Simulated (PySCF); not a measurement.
Calculation: PySCF with PBE0-D3(BJ)/def2-TZVP // PBE0-D3(BJ)/def2-SVP. Isolated molecules, 0 K electronic values unless said otherwise. One relaxed conformer stands for a flexible species; it need not be the lowest. Excitations are Tamm–Dancoff values on a coarser integration grid. The basis has no diffuse functions, so Rydberg states are missing or too high.

Reference species (SMILES): `Oc1ccccc1C(F)(F)F` (H–O–C–C torsion 0°) (neutral, multiplicity 1).

- T1 excitation (TDA): 3.96 eV
- LUMO: -0.90 eV
- HOMO: -6.99 eV

Changed species: `Oc1cccc(C(F)(F)F)c1` (H–O–C–C torsion 180°).

Give the shifts of the T1 excitation (TDA), LUMO and HOMO.

the T1 excitation (TDA) falls by 0.07 eV, to 3.89 eV; the LUMO drops by 0.08 eV, to -0.98 eV; the HOMO hardly moves.
